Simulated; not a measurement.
Coulomb parameter of the 5f shell of the fermium ion Fm2+ in the model configuration [Rn] 5f11 7p1, as a second difference U = [E(n + 0.25) + E(n - 0.25) - 2 E(n)] / (0.25)^2 with all orbitals relaxed. "Bare": the charge of the atom changes with n. "Screened": the 7p shell takes up the change at fixed total charge, which measures U(5f,5f) + U(7p,7p) - 2 U(5f,7p). All-electron calculation, Dirac Kohn-Sham, PBEsol, spin-unpolarised, spherical densities, point nucleus; open shells are shared between the two j in proportion to 2j + 1. Program: a radial shooting solver on a logarithmic mesh with Libxc functionals. Estimate both.

Answer. U(bare) = 14.839 eV, U(screened by 7p) = 5.942 eV.

Timing: 5 timed runs behind this needed 0.3 to 0.33 s of wall time each (median 0.31 s), on one thread (processor not recorded).
